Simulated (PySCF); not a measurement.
C4H16Ga2N2, singlet, at a GFN2-xTB geometry (such geometries of metal compounds can be far from the true shape); DF-CAMB3LYP/def2-SV(P) (PySCF).

Here is a job for PySCF.
```python
from pyscf import gto, scf, dft

mol = gto.Mole()
mol.atom = '''
    Ga    1.48602766   -0.02870464    0.00277676
    Ga   -1.48602811    0.02870452   -0.00252355
    N     0.02735221    1.41668289    0.00722239
    H     0.04076898    2.03652069   -0.80235586
    H     0.03768029    2.02679436    0.82422060
    C     2.29678491   -0.04527347    1.85729481
    H     2.90717867   -0.93629458    2.02914745
    H     1.50838124   -0.03041697    2.61620418
    H     2.94112821    0.82134301    2.03000868
    C     2.28608292   -0.04324711   -1.85631290
    H     2.89525504   -0.93410565   -2.03310112
    H     2.92920581    0.82359563   -2.03223986
    H     1.49282297   -0.02755555   -2.61019969
    N    -0.02737561   -1.41668884    0.00583406
    H    -0.03788947   -2.03578903   -0.80435127
    H    -0.04063103   -2.02754412    0.82223400
    C    -2.30342741    0.04358567    1.84909087
    H    -2.94838423   -0.82318670    2.01870474
    H    -2.91443469    0.93445089    2.01956597
    H    -1.51774898    0.02803671    2.61080744
    C    -2.27941464    0.04494146   -1.86445493
    H    -2.92190140   -0.82173964   -2.04347534
    H    -1.48345757    0.02993521   -2.61550753
    H    -2.88795063    0.93596164   -2.04261408
'''
mol.basis = 'def2-sv(p)'
mol.verbose = 3
mol.build()

mf = dft.RKS(mol)
mf.xc = 'camb3lyp'
mf.grids.radi_method = dft.radi.delley
mf = mf.density_fit(auxbasis='def2-universal-jkfit')
mf.kernel()
mf.analyze()
```

Output, abridged:

```
converged SCF energy = -4120.72879147612
**** MO energy ****
MO #1   energy= -372.550787509622  occ= 2
MO #2   energy= -372.550759043129  occ= 2
MO #3   energy= -45.9273019206726  occ= 2
MO #4   energy= -45.9272747117051  occ= 2
MO #5   energy= -40.6944952080493  occ= 2
MO #6   energy= -40.6944731632351  occ= 2
MO #7   energy= -40.6938602403941  occ= 2
MO #8   energy= -40.6938571954927  occ= 2
MO #9   energy= -40.692322995825   occ= 2
MO #10  energy= -40.6923097293576  occ= 2
MO #11  energy= -14.3855906244217  occ= 2
MO #12  energy= -14.3855584607995  occ= 2
MO #13  energy= -10.21594494575    occ= 2
MO #14  energy= -10.2159145570277  occ= 2
MO #15  energy= -10.2159136028801  occ= 2
MO #16  energy= -10.2159042667524  occ= 2
MO #17  energy= -5.52766124244935  occ= 2
MO #18  energy= -5.52765919323544  occ= 2
MO #19  energy= -3.81644183878934  occ= 2
MO #20  energy= -3.8164340954286   occ= 2
MO #21  energy= -3.81494438323618  occ= 2
MO #22  energy= -3.81490727024451  occ= 2
MO #23  energy= -3.8101868743195   occ= 2
MO #24  energy= -3.81018323368688  occ= 2
MO #25  energy= -0.923680418065802 occ= 2
MO #26  energy= -0.921010178297602 occ= 2
MO #27  energy= -0.870436331147052 occ= 2
MO #28  energy= -0.870055311619109 occ= 2
MO #29  energy= -0.86988101981999  occ= 2
MO #30  energy= -0.867715558614729 occ= 2
MO #31  energy= -0.865857552113456 occ= 2
MO #32  energy= -0.864657844737687 occ= 2
MO #33  energy= -0.864569770447369 occ= 2
MO #34  energy= -0.864506690267458 occ= 2
MO #35  energy= -0.8638832228158   occ= 2
MO #36  energy= -0.852046393363016 occ= 2
MO #37  energy= -0.733683418575546 occ= 2
MO #38  energy= -0.732466602362612 occ= 2
MO #39  energy= -0.728478369354725 occ= 2
MO #40  energy= -0.726043610775414 occ= 2
MO #41  energy= -0.549242335705227 occ= 2
MO #42  energy= -0.54288207415584  occ= 2
MO #43  energy= -0.540679409373068 occ= 2
MO #44  energy= -0.475140877717145 occ= 2
MO #45  energy= -0.4502292740284   occ= 2
MO #46  energy= -0.44962479540517  occ= 2
MO #47  energy= -0.446375524773369 occ= 2
MO #48  energy= -0.44388192548026  occ= 2
MO #49  energy= -0.44267051867172  occ= 2
MO #50  energy= -0.438657083594915 occ= 2
MO #51  energy= -0.437935135754833 occ= 2
MO #52  energy= -0.437846521018126 occ= 2
MO #53  energy= -0.405124359890164 occ= 2
MO #54  energy= -0.370554893901466 occ= 2
MO #55  energy= -0.362878593331518 occ= 2
MO #56  energy= -0.316247084371727 occ= 2
MO #57  energy= -0.316030577847246 occ= 2
MO #58  energy= -0.307814496253009 occ= 2
MO #59  energy= 0.0611666783199913 occ= 0
MO #60  energy= 0.0708009232694145 occ= 0
MO #61  energy= 0.0948614978501285 occ= 0
MO #62  energy= 0.109561385596034  occ= 0
MO #63  energy= 0.112222662940552  occ= 0
MO #64  energy= 0.14214762568439   occ= 0
MO #65  energy= 0.148593197572264  occ= 0
MO #66  energy= 0.154027001236041  occ= 0
 ** Mulliken atomic charges  **
charge of    0Ga =      0.57762
charge of    1Ga =      0.57762
charge of    2N =     -0.54369
charge of    3H =      0.20503
charge of    4H =      0.20497
charge of    5C =     -0.49381
charge of    6H =      0.09203
charge of    7H =      0.08769
charge of    8H =      0.09203
charge of    9C =     -0.49377
charge of   10H =      0.09203
charge of   11H =      0.09203
charge of   12H =      0.08782
charge of   13N =     -0.54369
charge of   14H =      0.20503
charge of   15H =      0.20497
charge of   16C =     -0.49381
charge of   17H =      0.09203
charge of   18H =      0.09203
charge of   19H =      0.08769
charge of   20C =     -0.49377
charge of   21H =      0.09203
charge of   22H =      0.08782
charge of   23H =      0.09203
Dipole moment(X, Y, Z, Debye): -0.00003, -0.00001,  0.01516
```
